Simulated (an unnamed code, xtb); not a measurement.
One start, two levels: C5H10Si (intended: SMILES C#C[Si](C)(C)C), all coordinates scaled by 1.40.

```xyz
16

C      1.0114    -2.4125    -0.1976
Si    -0.0093    -0.0168     0.0227
C     -2.6175    -0.1731    -0.0274
C      0.7565     1.0526     2.2808
C      0.7899     1.4253    -1.9115
C      1.3205     2.3826    -3.1953
H      0.5227    -3.2932     0.9846
H      2.5614    -2.3196    -0.1675
H      0.5561    -3.0480    -1.5394
H     -3.1053    -1.0544     1.1548
H     -3.0726    -0.8088    -1.3693
H     -3.2241     1.2507     0.1038
H      0.1496     2.4762     2.4116
H      0.2677     0.1708     3.4622
H      2.3065     1.1451     2.3104
H      1.7864     3.2232    -4.3227
```
Charge 0, spin multiplicity 1.

With GFN2-xTB (xtb) the first stationary point (minimum) lies 658.6 kcal/mol below the start; the intended bonds are there; point group C3v.

Question: What does PBE0/def2-TZVP, restricted as run in the unnamed code give from the same start?

Answer: The same connectivity: the first stationary point (minimum) lies 701.2 kcal/mol below the start; the intended bonds are there; point group C3v.
Distances (Å): C1–Si2 1.870, C1–H7 1.094, C1–H8 1.093, C1–H9 1.093, Si2–C3 1.870, Si2–C4 1.870, Si2–C5 1.842, C3–H10 1.094, C3–H11 1.093, C3–H12 1.093, C4–H13 1.093, C4–H14 1.094, C4–H15 1.093, C5–C6 1.207 (the first ones only); angles (°): Si2–C1–H7 110.7, Si2–C1–H8 111.0, Si2–C1–H9 111.0, H7–C1–H8 108.1, H7–C1–H9 108.1, H8–C1–H9 107.9, C1–Si2–C3 110.8, C1–Si2–C4 110.8, C1–Si2–C5 108.1, C3–Si2–C4 110.8, C3–Si2–C5 108.1, C4–Si2–C5 108.1, Si2–C3–H10 110.7, Si2–C3–H11 111.0 (the first ones only).  Bonds are judged by distance (1.2 times the sum of covalent radii, 1.32 for bridging hydrogen, 1.5 where pieces are held stiffly; atoms across a flat four-ring of two O, N, S or halogen bridges, and doubly bridged s-block atoms, are not joined).
